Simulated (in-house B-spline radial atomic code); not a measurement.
Solving the quasi-particle equation for 5d of At7+

Configuration [Xe] 4f14 5d10, start Hartree-Fock, empty levels kept to 2560 hartree. Computed with an all-electron radial atomic-structure program (B-spline basis): all electrons, scalar-relativistic (spin-free one-electron X2C), finite nucleus, each spin shell either full or empty, empty states to l = 9 with an (l + 1/2)⁻⁴ tail; G0W0 by contour deformation at full frequency.

Without the two-electron picture change, the correlation of inner shells comes somewhat too large for so heavy an element.

At the mean-field level ε = -133.051 eV the matrix elements are Σx = -49.282 eV, v_xc = -49.282 eV and Σc(ε) = -0.648 eV, and the slope of the correlation self-energy is dΣc/dω = -0.0228. The quasi-particle energy solves E = ε + Σx − v_xc + Σc(E).

Task: What does the linearised equation give?

Result: Z = 1/(1 − dΣc/dω) = 1/1.0228 = 0.9777. The first-order shift is Σx − v_xc + Σc(ε) = -49.282 − (-49.282) + (-0.648) = -0.648 eV, so E ≈ ε + Z × shift = -133.051 + 0.9777 × (-0.648) = -133.685 eV.

Task: How does that compare with the full solution and with static screening?

Result: Solving the equation at full frequency dependence gives E = -133.685 eV, where Σc = -0.634 eV and the weight is 0.978; the linearised value is off by 0 meV. Leaving Z out would give -133.699 eV. Static COHSEX puts -3.461 eV in place of Σc and gives -136.512 eV, 2.83 eV deeper.

The calculation behind this needed 2.4 s (wall time) on one thread of Arm Neoverse V1. The host was shared, so the time is rough.
